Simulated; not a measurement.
Reactions of CH8FNSi2 (`C[SiH2]N[SiH2]F`).

Gas-phase electronic energies from the program, PBE0-D4/def2-TZVP geometries. CCSD(T)/CBS is the MP2 limit (def2-TZVPP, def2-QZVPP) plus CCSD(T) − MP2 in def2-TZVPP, frozen cores. This one scheme is used for every species. DFT in def2-TZVPP. Triplets are unrestricted, without spin–orbit coupling. def2 core potentials past Kr. For Br, Te outer-core shells are correlated without core-valence functions, which leaves a few kJ/mol of doubt a bond. Scalar relativity is left out up to krypton. Each species was taken in one conformer, which may not be the lowest.

```
                                                           reaction  PBE-D4 (kJ/mol)  CCSD/CBS(def2) (kJ/mol)  CCSD(T)/CBS(def2) (kJ/mol)
           `C[SiH2]N[SiH2]F` → `[CH2]` (triplet) + `F[SiH2]N[SiH3]`              490                      472                         483
 `C[SiH2]N[SiH2]F` + `OB(O)[TeH]` → `C[SiH2][Te]B(O)O` + `N[SiH2]F`              -20                      -13                         -15
                            `C[SiH2]N[SiH2]F` → `CN([SiH3])[SiH2]F`               86                       90                          89
          `C[SiH2]N[SiH2]F` + `N=CF` → `F/C=N/[SiH2]F` + `C[SiH2]N`               15                       19                          20
               `C[SiH2]N[SiH2]F` + CH₃OH → `CO[SiH2]N[SiH2]F` + CH₄              -99                     -110                        -109
                          `C[SiH2]N[SiH2]F` → `C[SiH2]N` + `F[SiH]`              276                      287                         289
                  `C[SiH2]N[SiH2]F` + NH₃ → `N[SiH2]F` + `C[SiH2]N`               12                       13                          14
                             `C[SiH2]N[SiH2]F` → `C[SiH](F)[SiH2]N`               74                       97                          96
`C[SiH2]N[SiH2]F` + `CO[SiH2]Br` → `CO[SiH2]N[SiH2]F` + `C[SiH2]Br`               -4                       -6                          -5
      `C[SiH2]N[SiH2]F` + `N=C(N)S` → `N=C(S)N[SiH2]F` + `C[SiH2]N`               16                       15                          14
```

Largest T1 diagnostic: 0.015, for `F[SiH]`.

Wall-clock times of runs on species here (3 to 14 atoms): PBE-D4/def2-TZVPP single point (20 runs), 0.3 to 3.3 s each on 2 to 4 threads, plus one NVIDIA H100 GPU for 2 of the runs; PBE0-D4/def2-TZVP vibrational analysis (16 runs), 1.7 s to 3.1 min each on 2 to 4 threads, plus one NVIDIA H100 GPU for one of the runs. They ran on various AMD EPYC, Arm Neoverse and Intel Xeon processors (where recorded). Some hosts and some GPUs were shared, so the times are rough. The program was a development build.
